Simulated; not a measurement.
Calculated with an electronic-structure code (gas phase, PBE0-D4/def2-TZVP geometries, no zero-point term in ΔE). CCSD(T)/CBS is the MP2 limit (def2-TZVPP, def2-QZVPP) plus CCSD(T) − MP2 in def2-TZVPP, frozen cores. This one scheme is used for every species. One conformer a species, not always the lowest.

`CC(C)(C)[SiH3]` + `NB(F)S` → `CNB(F)S` + `CC(C)[SiH3]`  (substitution at a C–C bond)

| species | CCSD(T)/CBS(def2) energy (Eh) |
| --- | --- |
| `CC(C)(C)[SiH3]` | -448.51839 |
| `NB(F)S` | -579.00738 |
| `CNB(F)S` | -618.25562 |
| `CC(C)[SiH3]` | -409.25569 |

(1) Work out ΔE.

Largest T1 diagnostic among the species: 0.012.

## Answers

(1) ΔE = (-618.25562) + (-409.25569) − (-448.51839) − (-579.00738) = 0.01446 Eh = +0.39 eV.

In def2-TZVPP, CCSD(T) changes the Hartree–Fock value by +0.15 eV (the triples alone add +0.02 eV) and MP2 changes it by +0.21 eV. The D4 term adds +0.08 eV with B3LYP and +0.04 eV with PBE0; it sums over pairs of atoms, weighted by their polarisabilities, and B3LYP, whose exchange is more repulsive, gets the larger term.

B3LYP here is the variant with VWN-RPA as its local correlation; programs differ in this.

Wall-clock times of runs on species here (7 to 17 atoms): PBE0-D4/def2-TZVPP single point (4 runs), 1.9 to 2.8 s each on 2 to 4 threads; PBE0-D4/def2-TZVP vibrational analysis, 2.5 min on 4 threads. They ran on various AMD EPYC and Intel Xeon processors. The hosts were shared, so the times are rough. The program was a development build.
